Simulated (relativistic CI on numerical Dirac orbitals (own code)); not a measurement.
**Calculated levels, Fl68+**

Calculated at this level of theory: Dirac-Coulomb-Breit CI, orbitals from a KLI potential per configuration, model QED (radiative potential, 1s self-energy scaled to tabulated hydrogen-like ionisation energies up to Z = 110 and extrapolated), unscaled Slater integrals (own radial code, finite nucleus).

CI space (outside the closed core [Ar] 3d10): 4s²4p⁶4d¹⁰, 4s²4p⁶4d⁹4f, 4s²4p⁵4d¹⁰4f, 4s4p⁶4d¹⁰4f, 4s²4p⁶4d⁹5s, 4s²4p⁶4d⁹5p, 4s²4p⁶4d⁹5d, 4s²4p⁵4d¹⁰5s, 4s²4p⁶4d⁹5f, 4s²4p⁶4d⁹5g, 4s²4p⁵4d¹⁰5p, 4s²4p⁶4d⁹6s, 4s²4p⁵4d¹⁰5d, 4s²4p⁶4d⁹6p, 4s4p⁶4d¹⁰5s, 4s²4p⁵4d¹⁰5f, 4s²4p⁶4d⁹6d, 4p⁶4d¹⁰4f², 4p⁶4d⁹4f³, 4p⁵4d¹⁰4f³, 4p⁶4d⁹4f²5s, 4p⁶4d⁹4f²5p, 4p⁶4d⁹4f²5d. Double excitations out of closed p, d and f shells are left out; levels of such configurations are missing from the list, as are those of other unlisted configurations, and high levels can miss mixing partners. These lack a partner that the ground configuration has and come out too high: 4s²4p⁵4d¹⁰5s, 4s²4p⁶4d⁹5f, 4s²4p⁶4d⁹5g, 4s²4p⁵4d¹⁰5p, 4s²4p⁶4d⁹6s.

| No. | Configuration | Term | J | E (Ry) | % | Landé g | jj configuration (%) |
| --- | --- | --- | --- | --- | --- | --- | --- |
| 1 | 4s²4p⁶4d¹⁰ | ¹S | 0 | 0.000 | 100 |  | closed (100) |
| 2 | 4s²4p⁶4d⁹4f | ³P° | 0 | 28.411 | 100 |  | 4d5/2^5 4f5/2 (100) |
| 3 | 4s²4p⁶4d⁹4f | ³P° | 1 | 28.951 | 65 | 1.139 | 4d5/2^5 4f5/2 (97) |
| 4 | 4s²4p⁶4d⁹4f | ³H° | 5 | 29.340 | 53 | 1.015 | 4d5/2^5 4f5/2 (100) |
| 5 | 4s²4p⁶4d⁹4f | ³D° | 2 | 29.505 | 52 | 1.043 | 4d5/2^5 4f5/2 (100) |
| 6 | 4s²4p⁶4d⁹4f | ³F° | 3 | 29.873 | 54 | 1.034 | 4d5/2^5 4f5/2 (99) |
| 7 | 4s²4p⁶4d⁹4f | ³G° | 4 | 29.940 | 51 | 1.015 | 4d5/2^5 4f5/2 (100) |
| 8 | 4s²4p⁶4d⁹4f | ³H° | 6 | 32.884 | 100 | 1.155 | 4d5/2^5 4f7/2 (100) |
| 9 | 4s²4p⁶4d⁹4f | ¹D° | 2 | 33.054 | 51 | 1.121 | 4d5/2^5 4f7/2 (99) |
| 10 | 4s²4p⁶4d⁹4f | ³F° | 4 | 33.604 | 66 | 1.149 | 4d5/2^5 4f7/2 (100) |
| 11 | 4s²4p⁶4d⁹4f | ³G° | 5 | 33.836 | 82 | 1.152 | 4d5/2^5 4f7/2 (100) |
| 12 | 4s²4p⁶4d⁹4f | ³D° | 3 | 33.928 | 48 | 1.131 | 4d5/2^5 4f7/2 (99) |
| 13 | 4s²4p⁶4d⁹4f | ³D° | 1 | 35.477 | 47 | 0.896 | 4d5/2^5 4f7/2 (84) |
| 14 | 4s²4p⁶4d⁹4f | ³H° | 4 | 41.214 | 83 | 0.823 | 4d3/2^3 4d5/2^6 4f5/2 (100) |
| 15 | 4s²4p⁶4d⁹4f | ³F° | 2 | 41.545 | 52 | 0.852 | 4d3/2^3 4d5/2^6 4f5/2 (100) |
| 16 | 4s²4p⁶4d⁹4f | ³G° | 3 | 42.241 | 69 | 0.824 | 4d3/2^3 4d5/2^6 4f5/2 (100) |
| 17 | 4s²4p⁶4d⁹4f | ³P° | 2 | 44.802 | 48 | 1.270 | 4d3/2^3 4d5/2^6 4f7/2 (99) |
| 18 | 4s²4p⁶4d⁹4f | ¹P° | 1 | 45.226 | 75 | 0.930 | 4d3/2^3 4d5/2^6 4f5/2 (87) |
| 19 | 4s²4p⁶4d⁹4f | ³H° | 5 | 45.233 | 46 | 1.029 | 4d3/2^3 4d5/2^6 4f7/2 (100) |
| 20 | 4s²4p⁶4d⁹4f | ³F° | 3 | 45.652 | 42 | 1.129 | 4d3/2^3 4d5/2^6 4f7/2 (100) |
| 21 | 4s²4p⁶4d⁹4f | ³G° | 4 | 45.798 | 47 | 1.062 | 4d3/2^3 4d5/2^6 4f7/2 (100) |
| 22 | 4s²4p⁵4d¹⁰4f | ³D | 1 | 68.343 | 100 | 0.488 | 4p3/2^3 4f5/2 (100) |
| 23 | 4s²4p⁵4d¹⁰4f | ³G | 4 | 68.976 | 54 | 1.023 | 4p3/2^3 4f5/2 (100) |
| 24 | 4s²4p⁵4d¹⁰4f | ³D | 2 | 69.113 | 52 | 0.926 | 4p3/2^3 4f5/2 (97) |
| 25 | 4s²4p⁵4d¹⁰4f | ³F | 3 | 69.427 | 51 | 0.987 | 4p3/2^3 4f5/2 (100) |
| 26 | 4s²4p⁵4d¹⁰4f | ³G | 5 | 72.495 | 100 | 1.188 | 4p3/2^3 4f7/2 (100) |
| 27 | 4s²4p⁵4d¹⁰4f | ¹F | 3 | 72.950 | 44 | 1.129 | 4p3/2^3 4f7/2 (100) |
| 28 | 4s²4p⁵4d¹⁰4f | ³F | 4 | 73.398 | 71 | 1.167 | 4p3/2^3 4f7/2 (100) |
| 29 | 4s²4p⁵4d¹⁰4f | ¹D | 2 | 73.483 | 62 | 0.996 | 4p3/2^3 4f7/2 (97) |
| 30 | 4s²4p⁶4d⁹5s | ³D | 3 | 93.766 | 100 | 1.321 | 4d5/2^5 5s (100) |
| 31 | 4s²4p⁶4d⁹5s | ¹D | 2 | 93.948 | 59 | 1.055 | 4d5/2^5 5s (100) |
| 32 | 4s²4p⁶4d⁹5p | ³P° | 2 | 102.335 | 49 | 1.281 | 4d5/2^5 5p1/2 (100) |
| 33 | 4s²4p⁶4d⁹5p | ³F° | 3 | 102.444 | 45 | 1.097 | 4d5/2^5 5p1/2 (100) |
| 34 | 4s²4p⁶4d⁹5s | ³D | 1 | 105.864 | 100 | 0.484 | 4d3/2^3 4d5/2^6 5s (100) |
| 35 | 4s²4p⁶4d⁹5s | ³D | 2 | 105.980 | 59 | 1.085 | 4d3/2^3 4d5/2^6 5s (100) |
| 36 | 4s²4p⁶4d⁹5p | ³F° | 2 | 114.443 | 75 | 0.751 | 4d3/2^3 4d5/2^6 5p1/2 (100) |
| 37 | 4s²4p⁶4d⁹5p | ³D° | 1 | 114.761 | 50 | 0.824 | 4d3/2^3 4d5/2^6 5p1/2 (100) |
| 38 | 4s²4p⁶4d⁹5p | ¹P° | 1 | 132.031 | 41 | 1.121 | 4d5/2^5 5p3/2 (70) |
| 39 | 4s²4p⁶4d⁹5p | ¹D° | 2 | 132.040 | 32 | 1.287 | 4d5/2^5 5p3/2 (68) |
| 40 | 4s²4p⁶4d⁹5p | ³F° | 4 | 132.421 | 100 | 1.239 | 4d5/2^5 5p3/2 (100) |
| 41 | 4s²4p⁶4d⁹5p | ³D° | 3 | 132.844 | 71 | 1.228 | 4d5/2^5 5p3/2 (100) |
| 42 | 4s²4p⁵4d¹⁰5s | ³P° | 2 | 133.805 | 68 | 1.396 | 4p3/2^3 5s (68) |
| 43 | 4s²4p⁵4d¹⁰5s | ¹P° | 1 | 134.162 | 47 | 1.127 | 4p3/2^3 5s (70) |
| 44 | 4s²4p⁵4d¹⁰4f | ³G | 3 | 139.984 | 73 | 0.812 | 4p1/2 4p3/2^4 4f5/2 (100) |
| 45 | 4s²4p⁵4d¹⁰4f | ³F | 2 | 140.892 | 44 | 0.880 | 4p1/2 4p3/2^4 4f5/2 (99) |
| 46 | 4s²4p⁵4d¹⁰5p | ³P | 1 | 141.319 | 44 | 1.508 | 4p3/2^3 5p1/2 (88) |
| 47 | 4s²4p⁵4d¹⁰5p | ³D | 2 | 141.758 | 47 | 1.151 | 4p3/2^3 5p1/2 (94) |
| 48 | 4s²4p⁵4d¹⁰4f | ³D | 3 | 143.837 | 53 | 1.190 | 4p1/2 4p3/2^4 4f7/2 (100) |
| 49 | 4s²4p⁵4d¹⁰4f | ³G | 4 | 144.093 | 41 | 1.071 | 4p1/2 4p3/2^4 4f7/2 (100) |
| 50 | 4s²4p⁶4d⁹5p | ³P° | 0 | 144.268 | 100 |  | 4d3/2^3 4d5/2^6 5p3/2 (100) |
| 51 | 4s²4p⁶4d⁹5p | ³P° | 1 | 144.639 | 51 | 1.037 | 4d3/2^3 4d5/2^6 5p3/2 (100) |
| 52 | 4s²4p⁶4d⁹5p | ³F° | 3 | 144.646 | 53 | 1.056 | 4d3/2^3 4d5/2^6 5p3/2 (100) |
| 53 | 4s²4p⁶4d⁹5p | ³D° | 2 | 144.892 | 53 | 1.056 | 4d3/2^3 4d5/2^6 5p3/2 (100) |
| 54 | 4s²4p⁶4d⁹5d | ³G | 4 | 145.096 | 50 | 1.037 | 4d5/2^5 5d3/2 (100) |
| 55 | 4s²4p⁶4d⁹5d | ³P | 1 | 145.320 | 43 | 1.510 | 4d5/2^5 5d3/2 (88) |
| 56 | 4s²4p⁶4d⁹5d | ³F | 3 | 145.399 | 49 | 1.075 | 4d5/2^5 5d3/2 (100) |
| 57 | 4s²4p⁶4d⁹5d | ³D | 2 | 145.435 | 48 | 1.164 | 4d5/2^5 5d3/2 (95) |
| 58 | 4s²4p⁶4d⁹5d | ¹P | 1 | 150.159 | 56 | 1.171 | 4d5/2^5 5d5/2 (99) |
| 59 | 4s²4p⁶4d⁹5d | ³G | 5 | 150.309 | 100 | 1.190 | 4d5/2^5 5d5/2 (100) |
| 60 | 4s²4p⁶4d⁹5d | ³D | 3 | 150.602 | 61 | 1.188 | 4d5/2^5 5d5/2 (100) |
| 61 | 4s²4p⁶4d⁹5d | ¹D | 2 | 150.642 | 48 | 1.184 | 4d5/2^5 5d5/2 (100) |
| 62 | 4s²4p⁶4d⁹5d | ³F | 4 | 150.748 | 80 | 1.191 | 4d5/2^5 5d5/2 (100) |
| 63 | 4s²4p⁶4d⁹5d | ³P | 0 | 152.172 | 68 |  | 4d5/2^5 5d5/2 (92) |
| 64 | 4s²4p⁶4d⁹5d | ³D | 1 | 157.169 | 54 | 0.799 | 4d3/2^3 4d5/2^6 5d3/2 (100) |
| 65 | 4s²4p⁶4d⁹5d | ³G | 3 | 157.175 | 82 | 0.787 | 4d3/2^3 4d5/2^6 5d3/2 (100) |
| 66 | 4s²4p⁶4d⁹5d | ³F | 2 | 157.592 | 66 | 0.791 | 4d3/2^3 4d5/2^6 5d3/2 (100) |
| 67 | 4s4p⁶4d¹⁰4f | ³F° | 2 | 158.211 | 100 | 0.655 | 4s 4f5/2 (100) |
| 68 | 4s4p⁶4d¹⁰4f | ³F° | 3 | 158.511 | 67 | 1.042 | 4s 4f5/2 (99) |
| 69 | 4s²4p⁶4d⁹5d | ¹S | 0 | 159.260 | 67 |  | 4d3/2^3 4d5/2^6 5d3/2 (91) |
| 70 | 4s4p⁶4d¹⁰4f | ³F° | 4 | 162.027 | 100 | 1.237 | 4s 4f7/2 (100) |

Energies count from the lowest computed level; ° marks odd parity. Filled j subshells are mostly left out of the jj labels.

The mean weight of the leading LS term, summed over parents, in these 70 levels is 64 %, and that of the leading jj configuration (from the same eigenvectors) 97 %, so jj coupling describes them better and the LS labels are nominal.

At this charge energies of transitions that change n are usually good to better than 1 %, and those within a shell (Δn = 0) to a few per cent.

LS names give the leading component of a level, which can be under half, so a name can repeat, a term be missing and a line seem to break the LS rules.

Timing: the calculation behind this needed 4 s of wall time on one thread of Arm Neoverse V1. The host was shared, so the time is rough.
